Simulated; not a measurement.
Input (CCSD(T)/aug-cc-pVDZ):

Input:
```yaml
crystal:
  periodic: [false, false, false]
  atoms:
    - {symbol: O, position_ang: [-1.36687604, 0.55831406, -0.03290379]}
    - {symbol: Se, position_ang: [0.00828182, -0.28161326, 0.00618097]}
    - {symbol: O, position_ang: [1.33167830, 0.63854228, 0.00663467]}
basis:
  gaussian:
    orbitals: aug-cc-pVDZ
magnetization: {spin_polarized: false}
correlation: {method: ccsd_t, electrons: outside_noble_gas}
output: {forces: true}
```

Output:

```
Functional definition: HF
integrals: 0.08 GiB planned
847 factors; integrals over basis functions are off by at most 3.5e-4 eV
mean field: 0.30 GiB planned
mean field evaluation 1: about -69368.5138 eV, gradient 5.1e1 eV
mean field evaluation 2: about -69368.5722 eV, gradient 5.1e1 eV
mean field evaluation 4: about -69373.8481 eV, gradient 2.7e0 eV
mean field evaluation 8: about -69373.8914 eV, gradient 3.0e-1 eV
mean field evaluation 16: about -69369.3915 eV, gradient 4.9e1 eV
mean field -69373.89237597 eV, -2549.4435215039 hartree, gradient 2.4e-6 eV, S^2 0.000000; 0 other end points of the search recorded, 0 dependent functions left out; unrestricted orbitals would lower it
16 core orbitals not correlated
reference -69373.89237597 eV, -2549.4435215039 hartree; 9, 9 occupied and 57, 57 virtual orbitals, 847 factors
densities: 0.25 GiB planned
second order -15.52190806 eV of doubles, -0.00000000 eV of singles
coupled cluster: 0.19 GiB planned
cycle   1  -14.13806863 eV  change     1.4e0 eV  update   1.9e-1
cycle   2  -14.91903145 eV  change   -7.8e-1 eV  update   9.2e-2
cycle   3  -15.10659049 eV  change   -1.9e-1 eV  update   3.1e-2
cycle   4  -15.09009947 eV  change    1.6e-2 eV  update   1.1e-2
cycle   5  -15.08777002 eV  change    2.3e-3 eV  update   4.4e-3
cycle   6  -15.08999301 eV  change   -2.2e-3 eV  update   1.4e-3
cycle   7  -15.08885708 eV  change    1.1e-3 eV  update   5.3e-4
cycle   8  -15.08852127 eV  change    3.4e-4 eV  update   1.5e-4
cycle   9  -15.08861186 eV  change   -9.1e-5 eV  update   5.5e-5
cycle  10  -15.08858606 eV  change    2.6e-5 eV  update   2.4e-5
cycle  11  -15.08857226 eV  change    1.4e-5 eV  update   9.5e-6
cycle  12  -15.08858500 eV  change   -1.3e-5 eV  update   3.9e-6
cycle  13  -15.08858381 eV  change    1.2e-6 eV  update   1.6e-6
coupled cluster: 0.19 GiB planned
perturbative correction -0.80847158 eV, -0.0297107827 hartree
the calculation of the forces begins
Total energy: -69389.78943137 eV, -2550.0277275141 hartree
Atom 0 at    -1.366876     0.558314    -0.032904 Å, force    -1.511032     0.783839    -0.039957 eV/Å
Atom 1 at     0.008282    -0.281613     0.006181 Å, force     0.048703    -1.656076     0.036348 eV/Å
Atom 2 at     1.331678     0.638542     0.006635 Å, force     1.462329     0.872237     0.003608 eV/Å
Dipole moment:     0.016593    -0.564228     0.012384 e Å
```
